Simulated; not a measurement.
Reaction (formal hydrolysis of a B–C bond): `C#CCBCC` + H₂O → `CCBO` + `C#CC`

Gas-phase electronic energies from the program, PBE0-D4/def2-TZVP geometries. CBS: MP2 limit from def2 TZ/QZ plus the TZ coupled-cluster correction, frozen cores. This one scheme is used for every species. Functionals use def2-TZVPP. One conformer a species, not always the lowest.

`C#CCBCC`:

```xyz
15

C     2.411    0.760   -0.974
C     1.357    1.188   -0.580
C     0.086    1.568    0.009
B     0.036    0.398    1.071
C    -0.631   -0.982    0.796
C    -1.209   -1.251   -0.586
H     3.345    0.416   -1.350
H     0.149    2.570    0.439
H    -0.705    1.540   -0.745
H     0.581    0.586    2.123
H    -1.417   -1.069    1.566
H     0.079   -1.768    1.084
H    -1.995   -0.534   -0.839
H    -0.438   -1.173   -1.357
H    -1.647   -2.249   -0.657
```

H₂O:

```xyz
3

O    -0.241    0.302    0.050
H     0.567    0.279   -0.467
H    -0.326   -0.581    0.417
```

`CCBO`:

```xyz
11

C    -0.296   -0.299    1.384
C    -0.393   -0.333   -0.140
B     0.821    0.333   -0.879
O     0.695    1.084   -1.998
H    -0.324    0.726    1.762
H    -1.116   -0.845    1.857
H     0.641   -0.744    1.726
H    -1.352    0.087   -0.472
H    -0.406   -1.383   -0.470
H     1.949    0.183   -0.490
H    -0.219    1.191   -2.280
```

`C#CC`:

Cartesian coordinates in Å:
```
C -0.380 -1.036 -1.293
C -0.112 -0.305 -0.381
C 0.212 0.578 0.722
H -0.618 -1.684 -2.103
H 0.772 1.449 0.372
H -0.695 0.936 1.214
H 0.821 0.062 1.468
```

| level | ΔE (kJ/mol) | difference from CCSD(T)/CBS |
| --- | --- | --- |
| r2SCAN-D4 | -136.4 | -4.0 |
| PBE0-D4 | -132.7 | -0.3 |
| PBE | -139.7 | -7.3 |
| PBE0 | -139.2 | -6.8 |
| SCS-MP2/def2-TZVPP | -138.2 | -5.8 |
| CCSD/def2-TZVPP | -139.6 | -7.2 |
| HF/def2-QZVPP | -156.9 | -24.5 |
| SCS-MP2/def2-QZVPP | -135.8 | -3.4 |
| HF/CBS(def2) | -156.8 | -24.4 |
| MP2/CBS(def2) | -127.4 | 5.0 |
| CCSD(T)/CBS | -132.4 | 0 |

Largest T1 diagnostic among the species: 0.011.

The D4 term adds +11.1 kJ/mol with B3LYP and +6.5 kJ/mol with PBE0; it sums over pairs of atoms, weighted by their polarisabilities, and B3LYP, whose exchange is more repulsive, gets the larger term. In def2-TZVPP, CCSD(T) changes the Hartree–Fock value by +20.5 kJ/mol (the triples alone add +2.7 kJ/mol) and MP2 changes it by +25.5 kJ/mol.

B3LYP here is the variant with VWN-RPA as its local correlation; programs differ in this.

CCSD(T)/CBS has its own doubt, a few kJ/mol and more with outer-core shells, so smaller differences from it don't rank the levels.

Wall-clock times of runs on species here (3 to 15 atoms): CCSD(T)/def2-QZVPP single point, 1.4 s on 2 threads; PBE0-D4/def2-TZVPP single point (4 runs), 0.2 to 16 s each on 2 to 4 threads; r2SCAN-D4/def2-TZVPP single point (4 runs), 0.45 to 16 s each on 2 to 4 threads; PBE0-D4/def2-TZVP relaxation (4 runs), 0.8 s to 3.4 min each on 2 to 4 threads; CCSD(T)/def2-TZVPP single point (4 runs), 0.3 s to 20 min each on 2 to 4 threads; MP2/def2-QZVPP single point (2 runs), 40 to 96 s each on 2 to 4 threads. They ran on Arm Neoverse V1 or Intel Xeon at 2.5 GHz (where recorded). Some hosts were shared, and the program was a development build.
